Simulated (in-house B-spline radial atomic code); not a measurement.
Orbital energies and mean radii along the 112-electron series, configuration [Rn] 5f14 6d10 7s2. The effective charge is n√(-2ε), a non-relativistic measure. Computed with an all-electron radial atomic-structure program (B-spline basis): non-relativistic Hartree-Fock, average of the configuration, point nuclei.

For ions that NIST doesn't list, the configuration is carried over from the isoelectronic series.

This level leaves out relativity, spin-orbit splitting included, which matters for heavy ions.

| ion | Z | energy of 6p (Eh) | mean radius of 6p (bohr) | energy of 7s (Eh) | mean radius of 7s (bohr) | effective charge of 6p |
| --- | --- | --- | --- | --- | --- | --- |
| Cn | 112 | -2.4618 | 1.2767 | -0.23817 | 3.6437 | 13.314 |
| Fl2+ | 114 | -3.6332 | 1.2043 | -0.87716 | 2.7728 | 16.174 |
| Mc3+ | 115 | -4.3045 | 1.1709 | -1.2606 | 2.5488 | 17.605 |
| Lv4+ | 116 | -5.022 | 1.1394 | -1.6794 | 2.377 | 19.015 |
| Ts5+ | 117 | -5.7821 | 1.1097 | -2.131 | 2.2381 | 20.404 |
| Og6+ | 118 | -6.5822 | 1.0816 | -2.6135 | 2.1219 | 21.77 |

Problem. How does the screening of 6p change?

Solution. Z less the effective charge goes from 98.69 at Z = 112 to 96.23 at Z = 118.

Cost: 6 timed runs behind this took 0.1 to 0.15 s of wall time each (median 0.12 s), on one thread (processor not recorded).
